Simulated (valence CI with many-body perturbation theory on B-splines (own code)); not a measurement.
Values are calculated unless marked as measured or tabulated.
**A CI+MBPT run for Cn80+**

Method: configuration interaction combined with many-body perturbation theory (CI+MBPT): four valence electrons over a frozen Dirac-Fock core [Ar] 3d10, radial functions for each j: 6 s, 6 p, 5 d, 3 f, 1 g, with the two-electron term Σ2, the three-electron term Σ3, Breit, model QED; selected single and double excitations, second order for the rest, scaled by the run's own slope (own B-spline code, finite nucleus).

Command, and the settings that its task file holds:

```sh
python run_cv.py task.json out
```

```
atom Cn  Z=112  mass_number=285  rms_radius_fm=6.0716
core [Ar] 3d10
valence 4s2 4p2
avg = 1
basis = S
breit = 1
cap = 10000
capref = 1200
cscale = 1
de = 0.0
dress = 0
eps = 2e-08
extrap = 1
h = 0.27
hh = 1
l2 = 3
lcore = 6
maxit = 60
n2 = 5
natural = 1
nlev = 20
nno = [3, 3, 3, 2, 1]
nroot = 26
nsp = [3, 3, 2, 1, 0]
pt2 = 1
qed = 1
rpa = 1
s1 = 0
s2 = 1
s3 = 1
screen = 1
tol = 2e-05
whole = 1
```

It took 26 s on 1 thread of Arm Neoverse V1, with other jobs on the host.

Log. The first blocks belong to the next ion, which gives the ionisation energy. Fields: 2J, parity (1 odd), roots, reference size, generating configurations, candidates as configurations/state functions, variational space P, stored matrix elements, Davidson steps; e2 is the range of second-order energies in hartree. The first line gives the box (bohr), its intervals, the orbitals and the steps of their self-consistent field. Window is the range of levels sought, series limit the energy at which the first omitted orbital would enter, core excitation an estimate of the first excitation out of the core, left out the lowest levels not solved, and shifts from estimates the range by which levels moved from their first estimate, all in cm⁻¹.

```
rmax 1.4 intervals 54 orbitals 36 references ['4s2 4p2', '4s2 4p 4d', '4s 4p3', '4s2 4p 4f', '4s2 4d2'] scf 3 t 1.2
2J=1 par=1 roots 2 ref 23 generators 2 cand 661/951 P 537/805 nnz 0 it 0
2J=1 par=1 roots 2 ref 23 generators 4 cand 623/907 P 627/922 nnz 0 it 0
   second order: generators 9 cand 743/1125 e2 -0.00000 -0.00000
reference levels 432, estimated 96, window 15775969 1/cm; series limit 31479203, core excitation 32681954
2J=0 par=0 roots 3 ref 22 generators 8 cand 1554/2586 P 1726/2686 nnz 6.6e+05 it 3
2J=0 par=0 roots 3 ref 22 generators 9 cand 1454/2420 P 1937/3057 nnz 8.1e+05 it 4
   second order: generators 17 cand 3186/6075 e2 -0.00002 -0.00000
2J=2 par=0 roots 3 ref 35 generators 3 cand 1366/4978 P 1136/3545 nnz 1.5e+06 it 4
2J=2 par=0 roots 3 ref 35 generators 7 cand 3004/13816 P 1825/6392 nnz 4.6e+06 it 4
   second order: generators 12 cand 3050/14790 e2 -0.00002 -0.00001
2J=4 par=0 roots 6 ref 55 generators 9 cand 3285/16649 P 1192/3574 nnz 1.3e+06 it 4
2J=4 par=0 roots 6 ref 55 generators 15 cand 4181/25142 P 2522/10000 nnz 8.9e+06 it 5
   second order: generators 31 cand 4213/29555 e2 -0.00005 -0.00001
2J=4 par=1 roots 5 ref 58 generators 6 cand 2745/13145 P 1144/3579 nnz 1.4e+06 it 4
2J=4 par=1 roots 5 ref 58 generators 13 cand 4365/25912 P 2377/9340 nnz 7.9e+06 it 5
   second order: generators 24 cand 4894/30650 e2 -0.00002 -0.00001
2J=2 par=1 roots 3 ref 46 generators 6 cand 2002/8111 P 1298/3561 nnz 1.4e+06 it 5
2J=2 par=1 roots 3 ref 46 generators 13 cand 2935/12526 P 1996/6094 nnz 3.7e+06 it 5
   second order: generators 17 cand 2942/14141 e2 -0.00003 -0.00001
2J=6 par=1 roots 4 ref 53 generators 6 cand 3109/17541 P 1159/3568 nnz 1.3e+06 it 4
2J=6 par=1 roots 4 ref 53 generators 13 cand 4249/27578 P 2422/9927 nnz 8.6e+06 it 5
   second order: generators 26 cand 4719/34123 e2 -0.00003 -0.00001
2J=6 par=0 roots 4 ref 40 generators 6 cand 3439/20423 P 981/3547 nnz 1.4e+06 it 4
2J=6 par=0 roots 4 ref 40 generators 11 cand 4169/27762 P 2221/9998 nnz 9e+06 it 5
   second order: generators 23 cand 4683/33778 e2 -0.00007 -0.00002
2J=8 par=0 roots 2 ref 31 generators 4 cand 2547/15136 P 1086/3543 nnz 1.4e+06 it 4
2J=8 par=0 roots 2 ref 31 generators 9 cand 3759/24089 P 1900/7656 nnz 5.8e+06 it 5
   second order: generators 17 cand 4274/30703 e2 -0.00004 -0.00001
2J=8 par=1 roots 2 ref 37 generators 3 cand 1713/9026 P 942/3550 nnz 1.5e+06 it 4
2J=8 par=1 roots 2 ref 37 generators 7 cand 3355/20133 P 1465/6113 nnz 4.3e+06 it 5
   second order: generators 14 cand 4455/28620 e2 -0.00002 -0.00002
2J=0 par=1 roots 1 ref 17 generators 3 cand 1317/2028 P 1422/2210 nnz 0 it 3
2J=0 par=1 roots 1 ref 17 generators 5 cand 1459/2144 P 1548/2412 nnz 0 it 4
   second order: generators 7 cand 2433/4132 e2 -0.00001 -0.00001
left out: unestimated 22881377, estimated 17226969, shifts from estimates -1 to 77
operators 1.9
```

The Davidson iterations converged. The settings are bad on purpose, so the numbers may not be properties of the ion.

The last digits are not significant, and no measured levels were compared; by estimate large intervals hold to a few tenths of a per cent, small ones and those within an open d or f shell to about a per cent. The start configuration was taken from a lighter ion of the sequence.

```
Valence energy                            : -1163.583 hartree
Ionisation energy                         : 7647.3 eV
Reference configurations for the orbitals : 4s2 4p2, 4s2 4p 4d, 4s 4p3, 4s2 4p 4f, 4s2 4d2
Radial orbitals                           : 36
Box radius                                : 1.415 bohr
Largest variational space                 : 10000
Lowest levels                             : (4s^2 4p1/2^2) J=0 0.0, (4s^2 4p1/2 4p3/2) J=1 946.6, (4s^2 4p1/2 4p3/2) J=2 953.4, (4s 4p1/2^2 4p3/2) J=2 1157.3, (4s 4p1/2^2 4p3/2) J=1 1181.6, (4s^2 4p1/2 4d3/2) J=2 1241.8, (4s^2 4p1/2 4d3/2) J=1 1277.2, (4s^2 4p1/2 4d5/2) J=2 1430.3, (4s^2 4p1/2 4d5/2) J=3 1432.9, (4s 4p1/2^2 4d3/2) J=1 1454.8, (4s 4p1/2^2 4d3/2) J=2 1462.6, (4s 4p1/2^2 4d5/2) J=3 1638.7, (4s 4p1/2^2 4d5/2) J=2 1653.2, (4s^2 4p1/2 4f5/2) J=3 1739.0 eV
```

Levels are named by their leading jj configuration (3d3/2^4 stands for four electrons in 3d with j = 3/2), which in mixed levels can hold well under half, so a name can repeat and another be missing.
